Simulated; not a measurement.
Consider the formal exchange of groups at a B–B bond: `BB1CC1` + CH₄ → `CB1CC1` + BH₃.

Isolated molecules relaxed with PBE0-D4/def2-TZVP; ΔE leaves out vibrations. CCSD(T)/CBS adds triple-zeta CCSD(T) − MP2 to the extrapolated MP2 energy (def2 sets, frozen cores). This one scheme is used for every species. Functionals use def2-TZVPP.

```
             level  ΔE (kcal/mol)  difference from CCSD(T)/CBS
       LDA (SPW92)           12.5                          5.7
         r2SCAN-D4           10.7                          3.9
           PBE0-D4            9.1                          2.3
          BHLYP-D4            6.2                         -0.6
              PBE0            9.3                          2.5
           r2SCANh            9.9                          3.1
       HF/def2-SVP            2.6                         -4.2
SCS-MP2/def2-QZVPP            5.0                         -1.8
     MP2/CBS(def2)            5.7                         -1.1
    CCSD/CBS(def2)            6.1                         -0.7
       CCSD(T)/CBS            6.8                            0
```

Largest T1 diagnostic among the species: 0.014.

From PBE to PBE0 (25 % exact exchange), in def2-TZVPP and without D4, ΔE moves by −2.7 kcal/mol. In def2-TZVPP, CCSD(T) changes the Hartree–Fock value by +3.5 kcal/mol (the triples alone add +0.7 kcal/mol) and MP2 changes it by +2.4 kcal/mol. Leaving LDA and LC-ωPBE aside and taking each functional with its dispersion term where it has one, the values, not all of them listed here, spread over 5.6 kcal/mol, from BHLYP-D4 to PBE-D4.

CCSD(T)/CBS has its own doubt, a few kJ/mol and more with outer-core shells, so smaller differences from it don't rank the levels.

Wall times of runs on species here (4 to 11 atoms): PBE0-D4/def2-TZVPP single point (4 runs), 0.25 to 2.7 s each; BHLYP-D4/def2-TZVPP single point (4 runs), 0.25 to 2.6 s each; r2SCAN-D4/def2-TZVPP single point (4 runs), 0.6 to 3.9 s each; CCSD(T)/def2-QZVPP single point (2 runs), 4.6 to 4.8 s each; CCSD(T)/def2-TZVPP single point (4 runs), 0.55 to 68 s each; PBE0-D4/def2-TZVP vibrational analysis (4 runs), 1.7 s to 1.9 min each. They ran on 2 threads of AMD EPYC 7B13 (where recorded). Some hosts were shared, and the program was a development build.
